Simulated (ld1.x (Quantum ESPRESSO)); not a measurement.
# Building the TM potential for Ga (Z = 31) (PBEsol, scalar-relativistic).

ld1.x (Quantum ESPRESSO) 7.5 input, shortened:

```
&input
   title='Ga', zed=31., rel=1, dft='PBESOL', iswitch=3,
   config='[Ar] 3d10 4s1.5 4p0'
 /
 &inputp
   pseudotype=2, tm=.true., lloc=2,
   nlcc=.true., new_core_ps=.true., rcore=0.45
 /
3
4S  1  0   1.50   0.00  1.55  1.55  0.0
4P  2  1   0.00   0.00  2.45  2.45  0.0
3D  3  2  10.00   0.00  0.80  0.80  0.0
 &test
   configts(1)='3d10 4s1.5 4p0'
 /
```

All-electron outer shells of the reference configuration (PBEsol, scalar-relativistic, ld1.x):

```
shell  level (eV)  outermost node (bohr)  outermost maximum (bohr)
   3p     -112.86                   0.24                      0.56
   3d      -33.27                      –                      0.53
   4s      -21.11                   0.80                      1.81
   4p      -13.25                   0.86                      2.21
```

(1) Estimate the cutoffs (Ry, on a coarse ladder) from which the occupation-weighted sum of valence levels, in a spherical-Bessel basis at the reference potential, stays within 10 and 1 mRy of its value at 400 Ry.

(2) Does the potential have ghost states?

(3) Which valence shell sets the plane-wave cutoff?

Results:

(1) over 300 Ry and over 300 Ry.

(2) Ghost states, extra bound levels that the all-electron valence spectrum of the same l lacks: s at -705.3 eV, p at -314.2 eV. A true bound ghost makes a file unfit for plane-wave use.

(3) 3d: its level needs over 300 Ry to come within 1 mRy, against 35 Ry for 4s.

Its largest configuration-test error is -193 meV (3d9 4s0 4p0). 1 of 7 tests not solved or not reliable. Not counted: 3d9 4s2 4p2 (solver errors, printed error -1585 eV).

The calculation behind this needed 2.1 s of wall time on one thread (processor not recorded).
